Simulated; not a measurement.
Md+, 100 electrons, occupied as [Rn] 5f13 7s1 (the NIST ground configuration). Method: Dirac Kohn-Sham, BLYP, spin-unpolarised, spherical densities, point nucleus; open shells are shared between the two j in proportion to 2j + 1; computed with a radial shooting solver on a logarithmic mesh with Libxc functionals.

X-ray form factor f0, the Fourier transform of the density (f0(0) = 100):

sin(theta)/lambda (1/angstrom),f0 (electrons)
0.05,98.820
0.1,95.695
0.15,91.427
0.2,86.646
0.25,81.737
0.3,76.951
0.4,68.297
0.5,61.122
0.6,55.250
0.8,46.277
1,39.705
1.25,33.459
1.5,28.435
2,20.774

Cost: the run behind this took 0.22 s on one thread (processor not recorded).
